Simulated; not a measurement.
cyclo-(Cl2SiNMe)2 (C₂H₆Cl₄N₂Si₂). Total charge 0; triplet. Geometry PBE-D4/def2-SVP, that of the neutral singlet; atoms count from 1.

Cartesian coordinates in Å:
```
Si 0.256 -1.171 0.350
Cl 1.998 -1.828 1.252
Cl -0.951 -2.837 0.153
N -0.501 0.216 1.087
C -1.061 0.481 2.397
Si -0.243 1.177 -0.345
Cl -1.958 1.896 -1.248
Cl 1.009 2.808 -0.122
N 0.465 -0.226 -1.101
C 1.052 -0.487 -2.399
H -1.600 -0.410 2.781
H -1.797 1.308 2.346
H -0.285 0.760 3.143
H 0.850 -1.531 -2.719
H 2.154 -0.334 -2.407
H 0.611 0.178 -3.168
```

At PBE0-D4/def2-TZVP a singlet of charge 0 lies 5.29 eV below the triplet at the same geometry.

(1) Estimate the Mulliken populations from the PBE0/def2-TZVP orbitals of the program.

(2) Where does the spin sit?

(3) And the Mayer bond orders between bonded heavy atoms (over 0.3)?

## Answers

(1) 
| atom | charge (e) | spin (α − β) |
| --- | --- | --- |
| Si1 | 0.35 | 0.32 |
| Cl2 | -0.22 | 0.06 |
| Cl3 | -0.21 | 0.06 |
| N4 | -0.05 | 0.45 |
| C5 | -0.33 | -0.03 |
| Si6 | 0.35 | 0.33 |
| Cl7 | -0.21 | 0.07 |
| Cl8 | -0.21 | 0.07 |
| N9 | -0.05 | 0.45 |
| C10 | -0.33 | -0.03 |
| H11 | 0.15 | 0.04 |
| H12 | 0.14 | 0.04 |
| H13 | 0.17 | 0.05 |
| H14 | 0.15 | 0.04 |
| H15 | 0.17 | 0.05 |
| H16 | 0.15 | 0.04 |
Mulliken values and Mayer orders depend strongly on the basis.

(2) Summed by element: Si 0.65, Cl 0.26, N 0.90, C -0.07, H 0.26, of 2 unpaired in all. Largest on single atoms: N4 0.45, N9 0.45, Si6 0.33.

(3) Si1–Cl2 1.10 (2.07 Å); Si1–Cl3 1.10 (2.07 Å); Si1–N4 1.02 (1.74 Å); Si1–N9 1.02 (1.74 Å); N4–C5 0.94 (1.45 Å); N4–Si6 1.02 (1.74 Å); Si6–Cl7 1.10 (2.07 Å); Si6–Cl8 1.10 (2.07 Å); Si6–N9 1.02 (1.74 Å); N9–C10 0.94 (1.45 Å).
